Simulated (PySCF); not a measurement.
Magnetic shielding above rings: a mixed set.

Probes without a nucleus sit at each ring's centroid and 1 Å off its mean plane on both sides; NICS is minus the shielding there, NICSzz its component along the normal. Level: GIAO PBE0/pcSseg-1 (PySCF, non-relativistic, gas phase) on the PBE0-D3(BJ)/def2-SVP geometries, one conformer each. Spin–orbit coupling is left out although an atom past zinc is present. Atom numbers follow the mapped SMILES.

Question: Order these rings by mean NICS(1)zz, lowest (most negative) first (ppm).
A. ring O2–Ga3–O4–Ga6 in `[CH3:1][O+:2]1[GaH2-:3][O+:4]([CH3:5])[GaH2-:6]1`
B. ring C2–C3–C4–C5–C7–C8 in `[CH2:1]=[C:2]1[CH:3]=[CH:4][C:5](=[O:6])[CH:7]=[CH:8]1`
C. ring C4–C5–C6–C7–C9–C10 in `[O:1]=[C:2]([F:3])[c:4]1[cH:5][cH:6][c:7]([Br:8])[cH:9][cH:10]1`
D. ring C2–C3–C4–N5–O6 in `[F:1][c:2]1[cH:3][cH:4][n:5][o:6]1`
E. ring C3–C4–C5–C6–C8–C9 in `[F:1][CH2:2][c:3]1[cH:4][cH:5][c:6]([GeH3:7])[cH:8][cH:9]1`

Answer: E (-27.9), C (-25.5), D (-23.7), B (-2.5), A (1.5).

```
                      SMILES                                                        ring  NICS(0)  NICS(1)  NICS(1)zz   HOMA  rms pucker (Å)  ring atoms with four or more neighbours
        FCc1cc[c]([GeH3])cc1            6-membered carbocycle; formal bonds all aromatic     -8.1    -11.3      -27.9   0.98            0.00                                        0
          O=C(F)c1ccc(Br)cc1            6-membered carbocycle; formal bonds all aromatic     -8.5    -10.8      -25.5   0.98            0.00                                        0
                    Fc1ccno1     5-membered ring with N and O; formal bonds all aromatic    -11.9     -9.7      -23.7   0.61            0.00                                        0
            C=C1C=CC(=O)C=C1      6-membered carbocycle; formal bonds 2 double, 4 single      3.5     -2.5       -2.5  -0.23            0.00                                        0
C[O+]1[GaH2-][O+](C)[GaH2-]1  4-membered ring with 2 Ga and 2 O; formal bonds all single     -6.5     -1.3        1.5      –            0.01                                        2
```

NICS(0) gives another order. The isotropic NICS(1) gives the same order. Over the 4 rings with a HOMA value its correlation coefficient with NICS(1)zz is -0.98. HOMA uses Krygowski's 1993 parameters; it is left out where a ring has a four-coordinate atom, a triple bond, no multiple bond or a kind of bond without parameters. NICS(1) and NICS(1)zz are means over the two faces.

Time and hardware: 5 timed runs behind this (PBE0/pcSseg-1 NMR shielding; inputs of 8 to 18 atoms) took 8.4 to 88 s of wall time each (median 38 s), on one thread of Arm Neoverse N1 or Intel Xeon Platinum 8259CL (where recorded). Some hosts were shared with other jobs.
